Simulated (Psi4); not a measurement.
C4H10As (SMILES CC(C)(C)[AsH]), doublet, geometry from GFN2-xTB. Base run: B3LYP/6-31G** (Psi4).

Here is a job for Psi4.
```
memory 2 GB

molecule {
0 2
  C    -0.65911619    1.09436403    1.46604525
  C    -0.60916152   -0.09829402    0.51516380
  C    -0.38792113   -1.37923427    1.31475682
  C    -1.92537686   -0.19577019   -0.25048770
  As    0.88882619    0.14725814   -0.81441919
  H    -1.47490778    0.98134445    2.18134341
  H    -0.81725212    2.02143534    0.91361389
  H     0.27335126    1.18144945    2.02371469
  H    -0.34948175   -2.24514678    0.65266427
  H    -1.19935885   -1.53196591    2.02762614
  H     0.54863950   -1.32948309    1.87014285
  H    -1.90795456   -1.04277883   -0.93747161
  H    -2.10028033    0.71144447   -0.83018107
  H    -2.76390177   -0.32954047    0.43357062
  H     1.94933619    0.19732951    0.26794118
}

set basis 6-31g**
set reference uks

energy('b3lyp')
print_variables()
```

Variants of this job, named by their change:

```csv
change,ΔE vs base (mEh),SCF cycles,grid points,basis functions,outcome
base,0.000,9,317655,145,converged
scf_type = dfdirj+link,-115.2,9,317655,145,another SCF solution
cholesky_tolerance = 1e-3 (with scf_type cd),-,-,-,145,input refused
basis_guess = sto-3g,0.000,9,317655,145,converged
guess = sadno,0.000,11,317655,145,converged
scf_type = mem_df,0.000,9,317655,145,converged
dft_spherical_points = 974,-0.009,9,1021540,145,converged
scf_type = direct,-115.1,15,317655,145,another SCF solution
dft_spherical_points = 590,-0.008,9,619224,145,converged
e_convergence = 1e-10,0.000,13,317655,145,converged
diis_max_vecs = 3,0.000,12,317655,145,converged
damping_percentage = 50,-0.009,44,317655,145,converged
level_shift = 1.0,0.000,10,317655,145,converged
```

A guess, shift, damping, solver or small numerical setting can't move a converged solution much, so rows marked as another SCF solution ended in a different state.

Open shells are given as the SCF converged; they aren't shown to be the lowest states, and a large step between rows can be another state.

- cholesky_tolerance = 1e-3 (with scf_type cd): ended with `Fatal Error: Not enough memory for CD.`
